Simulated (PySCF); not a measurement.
PySCF input:

```python
from pyscf import gto, scf, dft

mol = gto.M(
    atom='''
    Sn   -0.00150192   -0.01055833    1.00959853
    Br    1.07054344    1.79064646   -0.70090320
    Br   -1.06839784   -1.77556313   -0.74138041
    ''',
    basis='def2-tzvpd',
    ecp='def2-tzvp',
    charge=-1,
    spin=1,
    verbose=4,
)

mf = dft.UKS(mol, xc='tpss').density_fit(auxbasis='def2-universal-jkfit')
mf.grids.level = 3
mf.conv_tol = 1e-9
mf.max_cycle = 100
mf.max_memory = 1500
mf.kernel()
if not mf.converged:
    mf = mf.newton()
    mf.kernel(mf.make_rdm1())
for _ in range(2):
    mo, _, stable, _ = mf.stability(return_status=True)
    if stable:
        break
    mf.kernel(mf.make_rdm1(mo, mf.mo_occ))
mf.analyze()
```

### Question
What final total energy does it print?

### Answer
-5362.52736 Eh (TPSS/def2-TZVPD).
